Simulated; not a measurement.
Relaxation of SnI4 (intended: SMILES [I][Sn]([I])([I])[I]; bond Sn2-I5 stretched by 0.9 A). Method: PBE/def2-TZVP with def2 ECPs, restricted.

Input:
```yaml
crystal:
  periodic: [false, false, false]
  atoms:
    - { symbol: I, position_ang: [-1.5139, -0.6333, -2.2769] }
    - { symbol: Sn, position_ang: [0.0844, 0.0394, -0.1547] }
    - { symbol: I, position_ang: [0.6113, 2.7305, -0.2262] }
    - { symbol: I, position_ang: [2.4397, -1.3545, -0.3025] }
    - { symbol: I, position_ang: [-1.6217, -0.7819, 2.9604] }
basis:
  gaussian: { orbitals: def2-TZVP }
hamiltonian:
  xc: pbe
magnetization:
  spin_polarized: false
relax:
  f_tol: 0.004
  max_steps: 150
  escape_saddle: false
```

Output:

```
[...]
integrals: 0.27 GiB planned
1856 factors; their error is unknown
mean field: 1.34 GiB planned
mean field evaluation 1: about -38236.9903 eV, gradient 1.9e1 eV
mean field evaluation 2: about -38194.1714 eV, gradient 9.3e1 eV
mean field evaluation 4: about -38238.0535 eV, gradient 8.4e0 eV
mean field evaluation 8: about -38238.4097 eV, gradient 9.3e-2 eV
mean field evaluation 16: about -38238.3849 eV, gradient 4.5e-4 eV
mean field evaluation 32: about -38238.0857 eV, gradient 9.4e0 eV
mean field -38238.38491424 eV, -1405.2347266901 hartree, gradient 2.3e-5 eV, S^2 0.000000; 3 other end points of the search recorded, 0 dependent functions left out
the calculation of the forces begins
reference -38238.38495628 eV, -1405.2347282352 hartree; 61, 61 occupied and 189, 189 virtual orbitals, 1856 factors
relax step   1: F+E_penalty+E_count = -38238.38491424 eV  Δ(F+E_penalty+E_count) = +0.000e0 eV  max|allowed force component| = 1.209e0 eV/Å  Δτ_max = 0.0000 Å  (97 SCF iters, accepted)
these checks for a lower state are left out or cut short: starts, cluster_reference, orbital_swaps, neighbouring_geometries, increment
integrals: 0.27 GiB planned
1856 factors; their error is unknown
mean field: 1.36 GiB planned
mean field -38238.71203297 eV, -1405.2467480816 hartree, gradient 2.1e-5 eV, S^2 0.000000; 0 other end points of the search recorded, 0 dependent functions left out
the calculation of the forces begins
reference -38238.71207435 eV, -1405.2467496022 hartree; 61, 61 occupied and 189, 189 virtual orbitals, 1856 factors
relax step   2: F+E_penalty+E_count = -38238.71203297 eV  Δ(F+E_penalty+E_count) = -3.271e-1 eV  max|allowed force component| = 1.355e0 eV/Å  Δτ_max = 0.1946 Å  (32 SCF iters, accepted)
these checks for a lower state are left out or cut short: starts, cluster_reference, orbital_swaps, neighbouring_geometries, increment
integrals: 0.27 GiB planned
1856 factors; their error is unknown
mean field: 1.38 GiB planned
mean field -38239.06291314 eV, -1405.2596426902 hartree, gradient 8.0e-6 eV, S^2 0.000000; 0 other end points of the search recorded, 0 dependent functions left out
the calculation of the forces begins
reference -38239.06295392 eV, -1405.2596441888 hartree; 61, 61 occupied and 189, 189 virtual orbitals, 1856 factors
relax step   3: F+E_penalty+E_count = -38239.06291314 eV  Δ(F+E_penalty+E_count) = -3.509e-1 eV  max|allowed force component| = 1.510e0 eV/Å  Δτ_max = 0.1949 Å  (31 SCF iters, accepted)
these checks for a lower state are left out or cut short: starts, cluster_reference, orbital_swaps, neighbouring_geometries, increment
integrals: 0.28 GiB planned
1856 factors; their error is unknown
mean field: 1.40 GiB planned
mean field -38239.41728388 eV, -1405.2726655746 hartree, gradient 1.7e-5 eV, S^2 0.000000; 0 other end points of the search recorded, 0 dependent functions left out
the calculation of the forces begins
reference -38239.41732403 eV, -1405.2726670503 hartree; 61, 61 occupied and 189, 189 virtual orbitals, 1856 factors
relax step   4: F+E_penalty+E_count = -38239.41728388 eV  Δ(F+E_penalty+E_count) = -3.544e-1 eV  max|allowed force component| = 1.431e0 eV/Å  Δτ_max = 0.1962 Å  (30 SCF iters, accepted)
these checks for a lower state are left out or cut short: starts, cluster_reference, orbital_swaps, neighbouring_geometries, increment
integrals: 0.28 GiB planned
1856 factors; their error is unknown
mean field: 1.42 GiB planned
mean field evaluation 64: about -38239.6671 eV, gradient 1.5e-3 eV
mean field -38239.66706794 eV, -1405.2818449696 hartree, gradient 1.6e-5 eV, S^2 0.000000; 0 other end points of the search recorded, 0 dependent functions left out
the calculation of the forces begins
reference -38239.66710756 eV, -1405.2818464257 hartree; 61, 61 occupied and 189, 189 virtual orbitals, 1856 factors
relax step   5: F+E_penalty+E_count = -38239.66706794 eV  Δ(F+E_penalty+E_count) = -2.498e-1 eV  max|allowed force component| = 5.378e-1 eV/Å  Δτ_max = 0.1954 Å  (36 SCF iters, accepted)
these checks for a lower state are left out or cut short: starts, cluster_reference, orbital_swaps, neighbouring_geometries, increment
integrals: 0.28 GiB planned
1856 factors; their error is unknown
mean field: 1.42 GiB planned
mean field -38239.68851583 eV, -1405.2826331649 hartree, gradient 4.9e-6 eV, S^2 0.000000; 0 other end points of the search recorded, 0 dependent functions left out
the calculation of the forces begins
reference -38239.68855549 eV, -1405.2826346223 hartree; 61, 61 occupied and 189, 189 virtual orbitals, 1856 factors
relax step   6: F+E_penalty+E_count = -38239.68851583 eV  Δ(F+E_penalty+E_count) = -2.145e-2 eV  max|allowed force component| = 8.328e-3 eV/Å  Δτ_max = 0.0652 Å  (31 SCF iters, accepted)
these checks for a lower state are left out or cut short: starts, cluster_reference, orbital_swaps, neighbouring_geometries, increment
integrals: 0.28 GiB planned
1856 factors; their error is unknown
mean field: 1.42 GiB planned
mean field -38239.68853903 eV, -1405.2826340176 hartree, gradient 1.7e-5 eV, S^2 0.000000; 0 other end points of the search recorded, 0 dependent functions left out
the calculation of the forces begins
reference -38239.68857868 eV, -1405.2826354748 hartree; 61, 61 occupied and 189, 189 virtual orbitals, 1856 factors
relax step   7: F+E_penalty+E_count = -38239.68853903 eV  Δ(F+E_penalty+E_count) = -2.320e-5 eV  max|allowed force component| = 1.447e-3 eV/Å  Δτ_max = 0.0019 Å  (24 SCF iters, accepted)
integrals: 0.28 GiB planned
1856 factors; their error is unknown
mean field: 1.42 GiB planned
mean field evaluation 96: about -38239.6885 eV, gradient 7.1e-5 eV
mean field -38239.68853903 eV, -1405.2826340176 hartree, gradient 1.7e-5 eV, S^2 0.000000; 1 other end points of the search recorded, 0 dependent functions left out
the calculation of the forces begins
reference -38239.68857868 eV, -1405.2826354748 hartree; 61, 61 occupied and 189, 189 virtual orbitals, 1856 factors
Total energy: -38239.68857868 eV, -1405.2826354748 hartree
Atom 0 at    -1.575037    -0.665249    -2.091877 Å, force     0.001012     0.000486     0.000912 eV/Å
Atom 1 at     0.000057     0.000106    -0.000173 Å, force    -0.000145    -0.000120     0.000094 eV/Å
Atom 2 at     0.518571     2.650597    -0.069948 Å, force    -0.000109    -0.001447    -0.000233 eV/Å
Atom 3 at     2.320400    -1.375949    -0.146168 Å, force    -0.001122     0.000905    -0.000147 eV/Å
Atom 4 at    -1.264191    -0.609305     2.308266 Å, force     0.000363     0.000176    -0.000626 eV/Å
Dipole moment:     0.000063     0.000046    -0.000123 e Å
```

Vibrations at the relaxed geometry, end of the output:

```
integrals: 0.28 GiB planned
1856 factors; their error is unknown
mean field: 1.42 GiB planned
mean field -38239.68854512 eV, -1405.2826342413 hartree, gradient 2.4e-6 eV, S^2 0.000000; 0 other end points of the search recorded, 0 dependent functions left out
the calculation of the forces begins
reference -38239.68858490 eV, -1405.2826357032 hartree; 61, 61 occupied and 189, 189 virtual orbitals, 1856 factors
Total energy: -38239.68860287 eV, -1405.2826363636 hartree
Atom 0 at    -1.575037    -0.665249    -2.091877 Å, force     0.001103     0.000526     0.000973 eV/Å
Atom 1 at     0.000057     0.000106    -0.000173 Å, force    -0.000106    -0.000104     0.000204 eV/Å
Atom 2 at     0.518571     2.650597    -0.069948 Å, force    -0.000181    -0.001513    -0.000271 eV/Å
Atom 3 at     2.320400    -1.375949    -0.146168 Å, force    -0.001219     0.000895    -0.000183 eV/Å
Atom 4 at    -1.264191    -0.609305     2.308266 Å, force     0.000404     0.000196    -0.000723 eV/Å
Dipole moment:     0.000063     0.000046    -0.000124 e Å
Vibrations: 39.53 39.53 58.98 58.98 58.98 140.44 206.17 206.17 206.17 cm⁻¹, zero-point energy 0.062919 eV
```

Outcome: the intended bonds are there; minimum. Bonds are judged by distance (1.2 times the sum of covalent radii, 1.32 for bridging hydrogen, 1.5 where pieces are held stiffly; atoms across a flat four-ring of two O, N, S or halogen bridges, and doubly bridged s-block atoms, are not joined).
